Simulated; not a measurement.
A geometry optimisation was started from the structure below. C3H9SSi (intended: SMILES C[Si](C)(C)[S]), torsions set: C1-Si2-C3-H9 = 60 deg, C1-Si2-C4-H12 = 180 deg.

```xyz
14

C     -0.4873     1.6728    -0.5119
Si     0.0941     0.1141     0.4199
C      1.6696    -0.5956    -0.3861
C     -1.2876    -1.1998     0.4460
S      0.5553     0.6616     2.4347
H     -0.6724     1.4490    -1.5572
H     -1.4031     2.0680    -0.0851
H      0.2635     2.4575    -0.4682
H      2.4778     0.1290    -0.3693
H      2.0062    -1.4833     0.1403
H      1.4914    -0.8669    -1.4216
H     -0.9606    -2.0881     0.9753
H     -1.5702    -1.4951    -0.5586
H     -2.1763    -0.8235     0.9414
```
Charge 0, spin multiplicity 2.

Method: PBE/def2-TZVP, unrestricted.

After 9 energy evaluations the energy has fallen by 1.46 kcal/mol and the intended bonds are there. The end point (Cs): minimum. The set torsions now read 57, -177°.

Final geometry:
Bond lengths (Å): C1–Si2 1.897, C1–H6 1.102, C1–H7 1.098, C1–H8 1.098, Si2–C3 1.885, Si2–C4 1.885, Si2–S5 2.143, C3–H9 1.099, C3–H10 1.100, C3–H11 1.101, C4–H12 1.100, C4–H13 1.101, C4–H14 1.099; angles (°): Si2–C1–H6 107.9, Si2–C1–H7 111.5, Si2–C1–H8 111.5, H6–C1–H7 108.5, H6–C1–H8 108.5, H7–C1–H8 108.8, C1–Si2–C3 110.2, C1–Si2–C4 110.2, C1–Si2–S5 103.6, C3–Si2–C4 110.1, C3–Si2–S5 111.3, C4–Si2–S5 111.3, Si2–C3–H9 110.9, Si2–C3–H10 111.1, Si2–C3–H11 110.4, H9–C3–H10 108.0, H9–C3–H11 108.5, H10–C3–H11 107.9, Si2–C4–H12 111.1, Si2–C4–H13 110.4, Si2–C4–H14 110.9, H12–C4–H13 107.9, H12–C4–H14 108.0, H13–C4–H14 108.5.

At the end point <S²> = 0.75. Bonds are judged by distance (1.2 times the sum of covalent radii, 1.32 for bridging hydrogen, 1.5 where pieces are held stiffly; atoms across a flat four-ring of two O, N, S or halogen bridges, and doubly bridged s-block atoms, are not joined).
